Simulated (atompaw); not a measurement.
## Before and after: PAW (atompaw) potential for plutonium (Pu)

* Element: Pu (Z = 94)
* Generator: atompaw 4.2.0.5
* Type: PAW
* Functional: PBE
* Relativity: scalar-relativistic
* Frozen core: [Xe] 4f14 5d10
* Valence charge: 16
* Reference configuration: 5f6 6s2 6p6 6d0 7s2 7p0
* Partial waves: 6s (bound): rc 1.70 bohr; 7s (bound): rc 2.80 bohr; 6p (bound): rc 2.50 bohr; 7p (bound, empty): rc 3.00 bohr; 6d (bound, empty): rc 3.00 bohr; 6d channel at 0.5 Ry: rc 3.00 bohr; 5f (bound): rc 3.00 bohr; 5f channel at 0.2 Ry: rc 1.75 bohr
* Local potential: bessel scheme, radius 2.80 bohr
* Core correction: smooth core density matched at 2.95 bohr
* Augmentation charge: besselshape compensation charge, radius 2.35 bohr; PAW radius 3.00 bohr; waves and projectors: custom polynom gramschmidtortho

All-electron outer shells of the reference configuration (PBE, scalar-relativistic, ld1.x):

| shell | level (eV) | outermost node (bohr) | outermost maximum (bohr) |
| --- | --- | --- | --- |
| 5p | -223.00 | 0.39 | 0.67 |
| 5d | -105.97 | 0.41 | 0.76 |
| 6s | -49.01 | 0.75 | 1.29 |
| 6p | -22.38 | 0.85 | 1.56 |
| 7s | -3.85 | 1.69 | 3.47 |
| 5f | -1.97 | 0.42 | 0.99 |
| 6d | -1.32 | 1.03 | 2.48 |
| 7p | -0.96 | 2.19 | 5.18 |

Change: all radii scaled by about 1.23 (s 2.08, p 3.08, d 3.68, f 3.68 bohr); local potential bessel scheme, radius 3.44 bohr; augmentation besselshape compensation charge, radius 2.88 bohr; PAW radius 3.68 bohr; waves and projectors: custom polynom gramschmidtortho; core correction smooth core density matched at 3.62 bohr.

Cutoffs: the cutoffs (Ry, on a coarse ladder) from which the occupation-weighted sum of valence levels, in a spherical-Bessel basis at the reference potential, stays within 10 and 1 mRy of its value at 400 Ry; they do not see the model core or the augmentation charge, which bear on the density cutoff.

Task: What does the change do?

Result: The potential gets softer (21 Ry and 35 Ry → 12 Ry and 18 Ry); neither file shows a bound ghost. A larger radius leaves more room for a smooth pseudo-wave, so fewer plane waves are needed.

```csv
quantity,base,changed
"cutoff, loose",21 Ry,12 Ry
"cutoff, tight",35 Ry,18 Ry
loose cutoff by channel (10 mRy a level),"s 18 Ry, p 10 Ry, f 12 Ry","s 10 Ry, p 6 Ry, f 6 Ry"
bound ghosts,none,none
lowest overlap eigenvalue by channel,"s 0.66, p 0.67, d 0.97, f 0.11","s 0.39, p 0.70, d 0.95, f 0.73"
```

 The cutoffs see the waves, projectors and local potential, not the compensation charge or the core.

Of two timed runs behind this, the shorter took 18 s of wall time and the longer 20 s, on one thread (processor not recorded).
